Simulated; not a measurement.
Values are calculated unless marked as measured or tabulated.
Fr42+, 45 electrons, occupied as [Kr] 4d9.

Code: a radial shooting solver on a logarithmic mesh with Libxc functionals. Model: scalar-relativistic Kohn-Sham, PBE, spin-polarised, spherical densities, finite nucleus; open shells are filled with parallel spins first (spin-orbit coupling, left out, can overturn this in heavy ions); Fermi nuclear charge, rms radius 5.6951 fm.

Energy parts (eV):
part                       energy
total                  -630027.57
kinetic                 729123.10
electron-nucleus      -1495462.69
Hartree                 145876.68
exchange-correlation     -9564.66

Orbitals (lengths in bohr, moments of r in powers of bohr; <r^-3> diverges for s and p1/2; r(max) is where P^2 peaks; r(90%) holds 90 % of the orbital's charge):
orbital,occ.,eigenvalue (eV),r(90%),r(max),<r^-3>,<1/r>
1s up,1,-103163.3,0.0273,0.008955,-,111.3
1s down,1,-103163.3,0.0273,0.008955,-,111.3
2s up,1,-20395.10,0.0970,0.05254,-,26.20
2s down,1,-20393.82,0.0970,0.05254,-,26.20
2p up,3,-17535.02,0.0935,0.04427,37580,22.50
2p down,3,-17533.94,0.0935,0.04427,37580,22.50
3s up,1,-6409.620,0.234,0.1480,-,9.766
3s down,1,-6409.007,0.234,0.1480,-,9.766
3p up,3,-5600.143,0.242,0.1492,9076,8.713
3p down,3,-5599.461,0.242,0.1492,9076,8.714
3d up,5,-4846.301,0.227,0.1217,1056,8.125
3d down,5,-4845.243,0.227,0.1217,1056,8.125
4s up,1,-2759.141,0.465,0.3197,-,4.561
4s down,1,-2756.359,0.465,0.3197,-,4.561
4p up,3,-2469.737,0.491,0.3347,2815,4.147
4p down,3,-2467.018,0.491,0.3347,2813,4.145
4d up,5,-2173.898,0.502,0.3308,317.4,3.852
4d down,4,-2171.164,0.502,0.3308,317.3,3.851
5s up,0,-1514.502,0.802,0.5893,-,2.532
5s down,0,-1513.291,0.803,0.5896,-,2.530
5p up,0,-1389.253,0.847,0.6221,1143,2.345
5p down,0,-1388.145,0.847,0.6224,1141,2.343

The highest occupied level is 4d down at -2171.2 eV. For comparison, the ionisation energy in NIST's Atomic Spectra Database is 2182 eV (theoretical). In exact Kohn-Sham theory the highest level is minus the ionisation energy, but local and semilocal functionals leave it too shallow, through self-interaction and a potential that decays too fast; potentials with the right tail come closer. The density falls to 0.001 e/bohr^3 at r = 0.97 bohr. Summed over all electrons, <r^2> = 2.790 bohr^2, which gives a Langevin (diamagnetic) susceptibility term of -2.21 x 10^-6 cm^3/mol.

The run behind this took 0.18 s of wall time on one thread (processor not recorded).
